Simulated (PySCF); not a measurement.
A mixed set of molecules. Computed, not measured: PySCF 2.14.0, density-fitted response routines, TDDFT wB97X-D/def2-SVPD, vertical, gas phase, core orbitals frozen in the response. Geometries: GFN2-xTB; one conformer of each isolated species. Triplets are in the Tamm–Dancoff approximation. 'Strongest' means the level of largest summed f among the lowest 8 singlets; it needn't be the same kind of state in each.

Question: Rank by computed energy of the strongest computed level, highest first.
A. `c1ccc2oncc2c1`
B. `C[Si@@H](P)C#CCC#N`
C. `COC[C@@]1(C#N)O[C@H]1F`
D. `O=[S@]1C=CCC1`
E. `[H]/N=C/C=C=C/C=C\C#N`
F. `C1=CC2=NC=CN2C=C1`

Answer: C (8.86 eV), D (7.22 eV), B (7.06 eV), A (6.89 eV), F (6.19 eV), E (5.17 eV).

```csv
SMILES,strongest (eV),f (S1),T1 (eV),f (strongest),LUMO (eV),S1 mainly
COC[C@@]1(C#N)O[C@H]1F,8.86,0.018,6.16,0.04,1.37,H→L (61%)
O=[S@]1C=CCC1,7.22,0.014,4.30,0.11,1.06,H→L (95%)
C[Si@@H](P)C#CCC#N,7.06,0.001,5.11,0.22,1.20,H-1→L (38%)
c1ccc2oncc2c1,6.89,0.050,3.81,0.49,0.31,H→L (41%)
c1ccn2ccnc2c1,6.19,0.074,3.22,0.63,0.60,H→L (93%)
[H]/N=C/C=C=C/C=C\C#N,5.17,0.001,3.00,1.02,-0.56,H-2→L+1 (65%)
```

H and L stand for HOMO and LUMO.

- `COC[C@@]1(C#N)O[C@H]1F`: Löwdin shares by element: HOMO oxygen 60% or more, carbon 20% or more, hydrogen 5% or more (atoms not listed hold the other 15%); LUMO carbon 38% or more, nitrogen 27%, oxygen 16% or more (atoms not listed hold the other 19%).
- `O=[S@]1C=CCC1`: Löwdin shares by element: HOMO oxygen 48%, sulfur 32%, carbon 12% or more; LUMO carbon 62% or more, sulfur 19% (atoms not listed hold the other 19%).
- `C[Si@@H](P)C#CCC#N`: Löwdin shares by element: HOMO phosphorus 59%, silicon 15%, hydrogen 11% or more (atoms not listed hold the other 15%); LUMO carbon 39% or more, silicon 16%, phosphorus 14% (atoms not listed hold the other 31%).
- `c1ccc2oncc2c1`: Löwdin shares by element: HOMO carbon 53% or more, oxygen 13% (atoms not listed hold the other 34%); LUMO carbon 42% or more, nitrogen 18% (atoms not listed hold the other 39%).
- `c1ccn2ccnc2c1`: Löwdin shares by element: HOMO carbon 45% or more, nitrogen 16% or more (atoms not listed hold the other 39%); LUMO carbon 67% or more (atoms not listed hold the other 33%).
- `[H]/N=C/C=C=C/C=C\C#N`: Löwdin shares by element: HOMO carbon 66% or more (atoms not listed hold the other 34%); LUMO carbon 59% or more, nitrogen 10% or more (atoms not listed hold the other 31%).

Time and hardware: 6 timed runs behind this (TDDFT wB97X-D/def2-SVPD; inputs of 12 to 16 atoms) needed 24 to 90 s of wall time each (median 44 s), on one thread of Arm Neoverse V1 or Arm Neoverse V2 (where recorded). Some hosts were shared with other jobs, which can slow a run.
